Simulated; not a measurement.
All-electron atom: O in 1s1.5 2s2 2p4 3s0.5 (fractional occupations, a model configuration). Calculated with a radial shooting solver on a logarithmic mesh with Libxc functionals: scalar-relativistic Kohn-Sham, PBEsol, spin-unpolarised, spherical densities, finite nucleus; Fermi nuclear charge, rms radius 2.6991 fm.

Normalised radial functions P(r) = r R(r), r in bohr:

r            1s       2s       3s
0.01742  0.6659   0.1628   0.0269
0.0225   0.8256   0.2015   0.0333
0.02907  1.0115   0.2463   0.0407
0.03755  1.2207   0.2960   0.0489
0.04851  1.4445   0.3477   0.0574
0.06266  1.6668   0.3960   0.0653
0.08094  1.8624   0.4322   0.0712
0.1046   1.9966   0.4434   0.0728
0.1351   2.0304   0.4130   0.0675
0.1745   1.9299   0.3232   0.0521
0.2254   1.6831   0.1603   0.0245
0.2911   1.3156  -0.0767  -0.0154
0.3791   0.8821  -0.3764  -0.0651
0.4897   0.5009  -0.6709  -0.1118
0.6325   0.2274  -0.8984  -0.1424
0.8171   0.0776  -0.9925  -0.1414
1.055    0.0184  -0.9256  -0.0987
1.363    0.0028  -0.7286  -0.0149
1.761    0.0002  -0.4769   0.0978
2.275    0.0000  -0.2525   0.2185
2.939    0.0000  -0.1040   0.3246
3.796    0.0000  -0.0315   0.3978
4.904    0.0000  -0.0066   0.4276
6.334    0.0000  -0.0008   0.3877
8.182    0.0000  -0.0001   0.2800
10.57    0.0000  0.0000   0.1577
13.65    0.0000  0.0000   0.0665
17.64    0.0000  0.0000   0.0194

1s: eigenvalue -549.84 eV, 0 radial nodes, <r> = 0.196 bohr, 90 % of the charge inside 0.351 bohr. 2s: eigenvalue -30.255 eV, 1 radial node at r = 0.270 bohr, <r> = 1.08 bohr, 90 % of the charge inside 1.72 bohr. 3s: eigenvalue -1.516 eV, 2 radial nodes at r = 0.266, 1.41 bohr, <r> = 5.86 bohr, 90 % of the charge inside 9.07 bohr.

Run time: the run behind this took 0.07 s on one thread (processor not recorded).
